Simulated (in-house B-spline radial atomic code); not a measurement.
**Binding energies in Eu II (Eu+)**

NIST's tabulated ground configuration is [Xe] 4f7 6s1; each binding energy is the energy of the ion with one electron taken from that subshell, relaxed, less that of the parent. Level of theory: Dirac-Hartree-Fock, average of configuration, Fermi nucleus of rms radius 5.1115 fm; calculated with a radial B-spline atomic code at the basis-set limit. Energies include first-order Breit, QED and recoil terms.

```tsv
subshell	X-ray name	binding energy (eV)	-ε (eV)	relaxation (eV)
2p1/2	L2	7628	7700.0	49.1
3p1/2	M2	1627.2	1656.3	25.1
3d3/2	M4	1171.1	1198.8	26.2
3d5/2	M5	1143	1169.7	25.8
4p1/2	N2	308.3	319.1	10.1
4p3/2	N3	279.2	289.0	9.4
4d3/2	N4	155.7	164.5	8.7
4d5/2	N5	150.5	159.0	8.4
5p1/2	O2	36.97	38.61	1.56
5p3/2	O3	33.16	34.55	1.36
4f	N6,7	12.28	17.76	5.60
6s	P1	10.38	10.42	0.03
```

Relaxation = -ε minus the binding energy without Breit, QED and recoil terms.

Emission lines follow as differences of binding energies, with λ = 12398.42 eV·Å / E:

| line | holes | energy (eV) | wavelength (Å) |
| --- | --- | --- | --- |
| L2-M4 | 2p1/2 → 3d3/2 | 6456.9 | 1.9202 |
| L2-N4 | 2p1/2 → 4d3/2 | 7472.3 | 1.6593 |

(1) What does it cost to remove two 2p1/2 electrons?

(2) What does it cost to remove both a 3d5/2 and a 5p1/2 electron?

(3) What does it cost to remove both a 4p3/2 and a 6s electron?

## Answers

(1) 15478 eV, which is 221.6 eV more than the two single binding energies together.

(2) 1194.1 eV, which is 14.09 eV more than the two single binding energies together.

(3) 297.38 eV, which is 7.804 eV more than the two single binding energies together.

Run times: 32 timed runs behind this needed 1.4 to 2.1 s of wall time each (median 1.6 s), on one thread (processor not recorded).
